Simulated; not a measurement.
The numbers below are computed, except where a source is named.
Problem. All-electron atom: neutral moscovium in [Rn] 5f14 6d9 7s2 7p3 6f1 (a chosen configuration; the ground configuration is not known). Code: a radial shooting solver on a logarithmic mesh with Libxc functionals. Model: scalar-relativistic Kohn-Sham, PBE, spin-polarised, spherical densities, finite nucleus; open shells are filled with parallel spins first (spin-orbit coupling, left out, can overturn this in heavy ions); Fermi nuclear charge, rms radius 6.1 fm (estimated from 0.836 A^(1/3) + 0.57 fm). Some entries of the table are withheld. Estimate them.

orbital  occ.  eigenvalue (hartree)  <r> (bohr)
1s up       1             -7602.111    0.009300
1s down     1             -7602.110    0.009300
2s up       1             -1569.384     0.03910
2s down     1             -1569.382     0.03910
2p up       3             -1155.027     0.04012
2p down     3             -1155.025     0.04012
3s up       1             -423.8802      0.1025
3s down     1             -423.8787      0.1025
3p up       3             -313.7853      0.1131
3p down     3             -313.7838      0.1131
3d up       5             -250.7184      0.1048
3d down     5             -250.7163      0.1048
4s up       1             -123.1860      0.2186
4s down     1             -123.1834      0.2186
4p up       3             -87.61378      0.2478
4p down     3             -87.61140      0.2478
4d up       5             -63.65183      0.2562
4d down     5             -63.64912      0.2562
4f up       7             -41.91985      0.2425
4f down     7             -41.91725      0.2425
5s up       1             -33.24743      0.4293
5s down     1             -33.24185      0.4293
5p up       3             -21.32823      0.5004
5p down     3             -21.32332      0.5004
5d up       5             -12.50715      0.5622
5d down     5             -12.50193      0.5622
6s up       1              -6.87051      0.8610
6s down     1              -6.85433      0.8603
5f up       7              -4.50095      0.6555
5f down     7              -4.49300      0.6549
6p up       3                   (1)       1.074
6p down     3                   (2)       1.072
6d up       5              -1.15084       1.443
6d down     4              -1.11086       1.430
7s up       1              -0.98898       1.993
7s down     1              -0.92459       1.973
7p up       3              -0.39639       2.849
7p down     0              -0.31917       2.875
6f up       1                   (3)       16.04

Solution. 
(1) 6p up eigenvalue (hartree): -3.53414
(2) 6p down eigenvalue (hartree): -3.50902
(3) 6f up eigenvalue (hartree): -0.01715

Run time: the calculation behind this took 0.4 s of wall time on one thread (processor not recorded).
